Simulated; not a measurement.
Starting geometry of a relaxation: BH2, start shape: bent 150.

```xyz
3

B      0.0000     0.0000    -0.2074
H      1.1610     0.0000     0.1037
H     -1.1610     0.0000     0.1037
```
Charge 0, spin multiplicity 2.

Calculation: frozen-core CCSD(T)/def2-TZVP, unrestricted.

After 5 energy evaluations the energy has fallen by 3.10 kcal/mol and the intended bonds are there, in a shape that is bent, 129°. The end point (C2v): minimum.

Final distances B1–H2 1.191 Å, B1–H3 1.191 Å; angles at B1 129°.

At the end point <S²> of the reference = 0.75. Bonds are judged by distance (1.2 times the sum of covalent radii, 1.32 for bridging hydrogen, 1.5 where pieces are held stiffly; atoms across a flat four-ring of two O, N, S or halogen bridges, and doubly bridged s-block atoms, are not joined).

The first relaxation and Hessian took very roughly 18 core-seconds.
